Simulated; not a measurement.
Values are calculated unless marked as measured or tabulated.
Rn, configuration [Rn].

Level of theory: Dirac Kohn-Sham, PBE, spin-unpolarised, spherical densities, finite nucleus; Fermi nuclear charge, rms radius 5.6915 fm (a radial shooting solver on a logarithmic mesh with Libxc functionals).

Energy parts (eV):
| part | energy |
|---|---|
| total | -642514.96 |
| kinetic | 761101.22 |
| electron-nucleus | -1636837.52 |
| Hartree | 244766.17 |
| exchange-correlation | -11544.84 |

Orbitals (lengths in bohr, moments of r in powers of bohr):
orbital,occ.,eigenvalue (eV),<r^4>,<r>
1s1/2,2,-98355.06,2.787e-07,0.01505
2s1/2,2,-17893.99,0.00003909,0.06253
2p1/2,2,-17225.97,0.00002275,0.05103
2p3/2,4,-14475.54,0.00003891,0.06045
3s1/2,2,-4387.676,0.001400,0.1626
3p1/2,2,-4082.373,0.001201,0.1532
3p3/2,4,-3460.314,0.001780,0.1703
3d3/2,4,-2961.153,0.001149,0.1475
3d5/2,6,-2830.902,0.001290,0.1526
4s1/2,2,-1045.650,0.02968,0.3565
4p1/2,2,-910.6531,0.03081,0.3563
4p3/2,4,-754.3032,0.04452,0.3915
4d3/2,4,-534.9742,0.04927,0.3924
4d5/2,6,-505.8413,0.05479,0.4034
4f5/2,6,-219.5762,0.07014,0.4044
4f7/2,8,-212.5358,0.07409,0.4102
5s1/2,2,-200.4950,0.6246,0.7699
5p1/2,2,-151.5368,0.7970,0.8116
5p3/2,4,-118.8728,1.187,0.8956
5d3/2,4,-48.5841,2.618,1.058
5d5/2,6,-44.1674,3.003,1.093
6s1/2,2,-21.6785,23.35,1.869
6p1/2,2,-10.3417,53.00,2.235
6p3/2,4,-6.7906,101.0,2.596

The highest occupied level is 6p3/2 at -6.791 eV. Summed over all electrons, <r^2> = 76.47 bohr^2, which gives a Langevin (diamagnetic) susceptibility term of -60.6 x 10^-6 cm^3/mol.

Run time: the run behind this took 0.18 s (wall time) on one thread (processor not recorded).
